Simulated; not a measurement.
Bonds to the group Y in Y-Bi(OH)2. All species are isolated molecules in the gas phase. Each species was relaxed from one start; no search for lower structures was made at this level. In the def2 sets, heavy atoms carry core potentials. Strings in code marks are SMILES.

Method: CAM-B3LYP-D3(BJ)/def2-TZVP // PBE0-D3(BJ)/def2-SVP.

A: Y = allyl (`C=C[CH2][Bi]([OH])[OH]`)
B: Y = 2,2,2-trifluoroethyl (`[Bi]([CH2]C(F)(F)F)([OH])[OH]`)
C: Y = phenyl (`[OH][Bi]([OH])[c]1ccccc1`)
D: Y = tert-butyl (`[OH][Bi]([OH])[C](C)(C)C`)
E: Y = trifluoromethyl (`[OH][Bi]([OH])[C](F)(F)F` (H–O–Bi–O torsion 59°, O–Bi–O–H torsion -57°))
F: Y = n-butyl

Question: Which member has the highest LUMO?

Answer: F (0.13 eV); next is D (0.00 eV).
